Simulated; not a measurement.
A set of 12 reactions (hydrogenolysis), with CCSD(T)/CBS values in kJ/mol:

| reaction | ΔE |
| --- | --- |
| `FCO[SiH2]Cl` + H₂ → `FCO[SiH3]` + HCl | 90.1 |
| `CC(C)(C)[NH][Ge]([F])([F])[F]` + H₂ → `[F][GeH]([F])[F]` + `CC(C)(C)N` | 14.1 |
| `C[CH2][Al]([CH3])[Cl]` + H₂ → `[CH3][AlH][Cl]` + `CC` | -28.5 |
| `[I][Al]1[NH]C[O]1` + H₂ → `C1[NH][AlH][O]1` + HI | 133.5 |
| `B[Se][GeH2][NH2]` + H₂ → `B[Se][GeH3]` + NH₃ | -12.3 |
| `OC(Cl)CF` + H₂ → `CC(O)Cl` + H–F | -113.2 |
| `CSCc1ccccc1` + H₂ → `Cc1ccccc1` + CH₃SH | -54.2 |
| `[SiH3][GaH][O][SbH2]` + H₂ → `[SiH3][GaH2]` + `[OH][SbH2]` | 71.8 |
| `[BH2][SnH2][AlH][CH3]` + H₂ → `[CH3][AlH][SnH3]` + BH₃ | -14.8 |
| `C=[C]([GaH2])[SnH3]` + H₂ → `C=[CH][GaH2]` + `[SnH4]` | -25.5 |
| `[OH][AlH][CH2][GeH3]` + H₂ → `[AlH2][CH2][GeH3]` + H₂O | 124.8 |
| `Cc1ccc(C(C)(C)C)cc1` + H₂ → `Cc1ccccc1` + `CC(C)C` | -47.7 |

Program: an electronic-structure code. Geometries: PBE0-D4/def2-TZVP. ΔE: electronic, gas phase. CBS: MP2 limit from def2 TZ/QZ plus the TZ coupled-cluster correction, frozen cores. This one scheme is used for every species. DFT in def2-TZVPP. B3LYP here is the variant with VWN-RPA as its local correlation; programs differ in this. def2 core potentials past Kr. For Ga, Ge, I, Sb, Se, Sn outer-core shells are correlated without core-valence functions, which leaves a few kJ/mol of doubt a bond. Scalar relativity is left out up to krypton. One conformer a species, not always the lowest.

Give the mean, mean absolute and largest difference (level minus CCSD(T)/CBS, kJ/mol) for: LDA (SPW92), r2SCAN-D4, r2SCANh-D4, BHLYP-D4, ωB97X-V, B2PLYP, PBE-QIDH, r2SCAN, B3LYP, BHLYP, CCSD/def2-SVP, CCSD(T)/def2-SVP, HF/def2-TZVPP, HF/def2-QZVPP. (Estimate.)

Computed: 
```json
{"level": "LDA (SPW92)", "mean": "-1.1", "mean absolute": "7.1", "largest": "-14.5"}
{"level": "r2SCAN-D4", "mean": "1.1", "mean absolute": "4.5", "largest": "13.9"}
{"level": "r2SCANh-D4", "mean": "-0.4", "mean absolute": "4.3", "largest": "-11.5"}
{"level": "BHLYP-D4", "mean": "-6.0", "mean absolute": "7.5", "largest": "-15.4"}
{"level": "ωB97X-V", "mean": "-4.5", "mean absolute": "6.9", "largest": "14.4"}
{"level": "B2PLYP", "mean": "-7.0", "mean absolute": "8.7", "largest": "-18.5"}
{"level": "PBE-QIDH", "mean": "-4.5", "mean absolute": "4.5", "largest": "-10.8"}
{"level": "r2SCAN", "mean": "-1.2", "mean absolute": "5.6", "largest": "13.5"}
{"level": "B3LYP", "mean": "-14.7", "mean absolute": "16.4", "largest": "-36.4"}
{"level": "BHLYP", "mean": "-17.0", "mean absolute": "18.1", "largest": "-35.9"}
{"level": "CCSD/def2-SVP", "mean": "-10.4", "mean absolute": "12.8", "largest": "-24.0"}
{"level": "CCSD(T)/def2-SVP", "mean": "-6.1", "mean absolute": "9.9", "largest": "-18.8"}
{"level": "HF/def2-TZVPP", "mean": "-25.8", "mean absolute": "26.7", "largest": "-52.1"}
{"level": "HF/def2-QZVPP", "mean": "-26.1", "mean absolute": "26.9", "largest": "-52.4"}
```

The largest T1 diagnostic in the set is 0.016, for `[SiH3][GaH][O][SbH2]` (customary mark 0.02).

CCSD(T)/CBS is a level of theory with its own doubt, and the functionals carry their triple-zeta basis error, so these figures describe this set and don't rank the functionals.

Wall times of runs on species here (2 to 27 atoms): PBE0-D4/def2-TZVPP single point (36 runs), 0.05 to 7.5 s each on 2 to 4 threads, plus one NVIDIA H100 GPU for 4 of the runs; CCSD(T)/def2-SVP single point (36 runs), 0.1 to 16 s each on 2 to 4 threads, plus one NVIDIA H100 GPU for 5 of the runs; r2SCANh-D4/def2-TZVPP single point (36 runs), 0.2 to 12 s each on 2 to 4 threads, plus one NVIDIA H100 GPU for 4 of the runs; wB97X-V/def2-TZVPP single point (36 runs), 0.15 to 16 s each on 2 to 4 threads, plus one NVIDIA H100 GPU for 4 of the runs; MP2/def2-QZVPP single point (26 runs), 4.6 to 42 s each on 2 to 4 threads, plus one NVIDIA H100 GPU for 5 of the runs; PBE0-D4/def2-TZVP vibrational analysis (33 runs), 0.15 s to 5.1 min each on 2 to 4 threads, plus one NVIDIA H100 GPU for 2 of the runs. They ran on various AMD EPYC, Arm Neoverse and Intel Xeon processors (where recorded). Some hosts and some GPUs were shared, and the program was a development build.
